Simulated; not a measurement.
The numbers below are computed, except where a source is named.
All-electron atom: the californium ion Cf8+ in [Xe] 4f14 5d10 5f(5/2: 5, 7/2: 0) 6s1 6p6 (not the ground configuration). Code: a radial shooting solver on a logarithmic mesh with Libxc functionals. Model: Dirac Kohn-Sham, relativistic LDA (MacDonald-Vosko exchange, VWN5 correlation), spin-unpolarised, spherical densities, finite nucleus; Fermi nuclear charge, rms radius 5.84 fm (estimated from 0.836 A^(1/3) + 0.57 fm).

Normalised radial functions P(r) = r R(r) (large component), r in bohr:

r,5p3/2
0.0009127,0.0034
0.001217,0.0057
0.001624,0.0095
0.002165,0.0158
0.002888,0.0261
0.003852,0.0426
0.005138,0.0684
0.006853,0.1072
0.00914,0.1630
0.01219,0.2374
0.01626,0.3253
0.02169,0.4076
0.02892,0.4437
0.03858,0.3728
0.05186,0.1327
0.06917,-0.2387
0.09226,-0.5618
0.1231,-0.5283
0.1641,0.0176
0.2189,0.7084
0.292,0.7747
0.3894,-0.0914
0.5194,-1.1578
0.6927,-1.4438
0.9239,-0.9317
1.232,-0.3418
1.644,-0.0678
2.192,-0.0063
2.924,-0.0002
3.9,0.0000

5p3/2: eigenvalue -367.29 eV, 3 radial nodes at r = 0.0579, 0.163, 0.381 bohr, <r> = 0.685 bohr, 90 % of the charge inside 0.971 bohr.

Timing: the run behind this took 0.51 s of wall time on one thread (processor not recorded).
